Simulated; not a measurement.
Calculated with an electronic-structure code (gas phase, PBE0-D4/def2-TZVP geometries, no zero-point term in ΔE). CCSD(T)/CBS adds triple-zeta CCSD(T) − MP2 to the extrapolated MP2 energy (def2 sets, frozen cores). This one scheme is used for every species. Functionals use def2-TZVPP. def2 core potentials past Kr. For I outer-core shells are correlated without core-valence functions, which leaves a few kJ/mol of doubt a bond. Each species was taken in one conformer, which may not be the lowest.

Consider the redistribution: `Cl[SiH2]I` + `NC[SiH2]F` → `NC[SiH](Cl)I` + `F[SiH3]`.

Question: Is it downhill or uphill in electronic energy at CCSD(T)/CBS, and by how much? (Estimate.)

Answer: The calculation gave: Downhill: ΔE = -0.06 eV.

Question: What do these levels give: BLYP-D4, CAM-B3LYP-D4, ωB97X-V, revPBE, BLYP, r2SCANh, CAM-B3LYP, LC-ωPBE, HF/def2-SVP, MP2/def2-TZVPP, CCSD/def2-TZVPP, HF/CBS(def2)? (An estimate is asked.)

Answer: Computed: BLYP-D4 -0.07, CAM-B3LYP-D4 -0.04, ωB97X-V -0.04, revPBE 0.01, BLYP 0.01, r2SCANh -0.02, CAM-B3LYP 0.00, LC-ωPBE -0.01, HF/def2-SVP 0.00, MP2/def2-TZVPP -0.09, CCSD/def2-TZVPP -0.04, HF/CBS(def2) 0.00 eV.

Largest T1 diagnostic among the species: 0.011.

In def2-TZVPP, CCSD(T) changes the Hartree–Fock value by −0.06 eV (the triples alone add −0.01 eV) and MP2 changes it by −0.09 eV. The D4 term adds −0.07 eV with B3LYP and −0.04 eV with PBE0; it sums over pairs of atoms, weighted by their polarisabilities, and B3LYP, whose exchange is more repulsive, gets the larger term. Leaving LDA and LC-ωPBE aside and taking each functional with its dispersion term where it has one, the values, not all of them listed here, spread over 0.04 eV, from BLYP-D4 to B2PLYP.

B3LYP here is the variant with VWN-RPA as its local correlation; programs differ in this.

Wall-clock times of runs on species here (5 to 10 atoms): BLYP-D4/def2-TZVPP single point (4 runs), 0.55 to 2.6 s each; PBE0-D4/def2-TZVPP single point (4 runs), 0.55 to 3.8 s each; LC-wPBE/def2-TZVPP single point (2 runs), 2.8 to 3.4 s each; B3LYP-D4/def2-TZVPP single point (4 runs), 0.85 to 6 s each; PBE0-D4/def2-TZVP relaxation (4 runs), 2.8 to 45 s each; PBE0-D4/def2-TZVP vibrational analysis (4 runs), 7.5 s to 2.8 min each. They ran on 2 to 4 threads of Arm Neoverse V1 or Arm Neoverse V2 (where recorded). Some hosts were shared with other jobs. The program was a development build.
